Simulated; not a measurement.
Consider the cleavage of the Si–B bond: `N[SiH2]B(N)O` + `C=CS` → `C=CS[SiH2]N` + `NBO`.

Gas-phase electronic energies from the program, PBE0-D4/def2-TZVP geometries. CBS: MP2 limit from def2 TZ/QZ plus the TZ coupled-cluster correction, frozen cores. This one scheme is used for every species. Each species was taken in one conformer, which may not be the lowest.

`N[SiH2]B(N)O`:

Cartesian coordinates in Å:
```
N -1.056 -0.180 1.621
Si -0.350 0.952 0.510
B 0.588 -0.115 -0.940
N 0.952 -1.430 -0.633
O 0.884 0.357 -2.197
H -1.369 0.154 2.519
H -1.719 -0.847 1.255
H -1.314 1.935 -0.094
H 0.593 1.784 1.315
H 1.430 -2.034 -1.281
H 0.791 -1.824 0.277
H 0.571 1.248 -2.352
```

`C=CS`:

```xyz
7

C     0.393    1.060   -0.161
C    -0.020   -0.134    0.246
S    -0.658   -1.358   -0.832
H     0.364    1.359   -1.202
H     0.775    1.776    0.555
H     0.018   -0.410    1.293
H    -0.872   -2.293    0.102
```

`C=CS[SiH2]N`:

Z-matrix (Å, degrees):
```
Si
N 1 1.710
S 1 2.146 2 118.4
H 1 1.481 2 109.1 3 -117.1
H 1 1.484 2 106.2 3 120.2
H 2 1.008 1 119.4 3 -78.3
H 2 1.008 1 119.9 3 64.0
C 3 1.759 1 99.4 2 71.5
C 8 1.327 3 123.5 1 -148.4
H 8 1.087 3 115.8 1 35.0
H 9 1.084 8 120.3 3 -175.9
H 9 1.084 8 121.9 3 3.3
```

`NBO`:

Cartesian coordinates in Å:
```
N -0.247 -0.558 0.877
B -0.117 0.072 -0.363
O 0.938 0.925 -0.562
H 0.402 -0.410 1.631
H -0.995 -1.192 1.087
H -0.922 -0.141 -1.230
H 0.942 1.306 -1.440
```

```tsv
species	CCSD(T)/def2-TZVPP energy (Eh)
`N[SiH2]B(N)O`	-502.64880
`C=CS`	-476.17460
`C=CS[SiH2]N`	-821.76635
`NBO`	-157.09191
```

Problem. Work out ΔE.

Solution. ΔE = (-821.76635) + (-157.09191) − (-502.64880) − (-476.17460) = -0.03486 Eh = -91.5 kJ/mol. CCSD(T)/CBS gives -95.5 kJ/mol.

Largest T1 diagnostic among the species: 0.012.

From PBE to PBE0 (25 % exact exchange), in def2-TZVPP and without D4, ΔE moves by −4.4 kJ/mol.

Wall-clock times of runs on species here (7 to 12 atoms): PBE0-D4/def2-TZVPP single point (4 runs), 0.75 to 3.5 s each; PBE0-D4/def2-TZVP relaxation (4 runs), 4.5 to 52 s each; CCSD(T)/def2-TZVPP single point (4 runs), 6 s to 3 min each; PBE0-D4/def2-TZVP vibrational analysis (3 runs), 20 to 68 s each. They ran on 2 to 4 threads of various AMD EPYC, Arm Neoverse and Intel Xeon processors (where recorded). Some hosts were shared, so the times are rough. The program was a development build.
